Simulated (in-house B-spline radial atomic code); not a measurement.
Spin-orbit splittings of orbital energies (j = l + 1/2 less j = l - 1/2) and ratios of mean radii (lower j over upper j) along the 77-electron series, configuration [Xe] 4f14 5d9. Computed with a radial B-spline atomic code at the basis-set limit: Dirac-Hartree-Fock, average of the configuration, finite nuclei.

```tsv
ion	Z	splitting of 5p (eV)	radius ratio of 5p	splitting of 5d (eV)	radius ratio of 5d	splitting of 4p (eV)	radius ratio of 4p
Rn9+	86	34.425	0.918	5.0187	0.97353	160.61	0.91405
Fr10+	87	37.73	0.9173	5.6233	0.97378	171.49	0.91204
Ra11+	88	41.275	0.91648	6.268	0.97393	183	0.90999
Ac12+	89	45.07	0.91555	6.9543	0.974	195.17	0.9079
Th13+	90	49.127	0.91452	7.6839	0.97401	208.05	0.90577
Pa14+	91	53.462	0.9134	8.4583	0.97397	221.66	0.90358
U15+	92	58.084	0.91218	9.2793	0.97389	236.04	0.90136
Np16+	93	63.015	0.91087	10.148	0.97377	251.25	0.89908
Pu17+	94	68.263	0.90949	11.068	0.97362	267.29	0.89676
Am18+	95	73.851	0.90802	12.038	0.97344	284.25	0.89438
Cm19+	96	79.798	0.90647	13.063	0.97323	302.16	0.89194
Bk20+	97	?	?	?	?	?	?
Cf21+	98	92.83	0.90316	15.28	0.97274	341	0.8869
Es22+	99	99.96	0.90138	16.476	0.97247	362.04	0.88428
Fm23+	100	?	?	?	?	?	?
Md24+	101	115.56	0.89762	19.055	0.97187	407.68	0.87887
No25+	102	124.08	0.89562	20.441	0.97155	432.4	0.87606
Lr26+	103	133.11	0.89355	21.894	0.97121	458.48	0.87319
Rf27+	104	142.68	0.8914	23.417	0.97086	485.99	0.87023
Db28+	105	?	?	?	?	?	?
Sg29+	106	163.59	0.88687	26.679	0.97012	545.66	0.8641
```

(1) Fill in the row of Bk20+.

(2) Fill in the row of Fm23+.

(3) Fill in the row of Db28+.

(4) With what power of Z does the column «splitting of 5p (eV)» change over this range?

Results:

(1) splitting of 5p (eV): 86.117; radius ratio of 5p: 0.90485; splitting of 5d (eV): 14.143; radius ratio of 5d: 0.973; splitting of 4p (eV): 321.05; radius ratio of 4p: 0.88945.

(2) splitting of 5p (eV): 107.53; radius ratio of 5p: 0.89954; splitting of 5d (eV): 17.734; radius ratio of 5d: 0.97218; splitting of 4p (eV): 384.25; radius ratio of 4p: 0.88161.

(3) splitting of 5p (eV): 152.83; radius ratio of 5p: 0.88917; splitting of 5d (eV): 25.011; radius ratio of 5d: 0.9705; splitting of 4p (eV): 515.03; radius ratio of 4p: 0.86721.

(4) A fit of the logarithm of its size against log Z from Z = 86 to 106 has slope 7.43. An unscreened hydrogenic electron would give 4 at low Z; screening and relativity both raise the apparent power.

Time and hardware: 21 timed runs behind this took 0.56 to 2 s of wall time each (median 1.2 s), on one thread (processor not recorded).
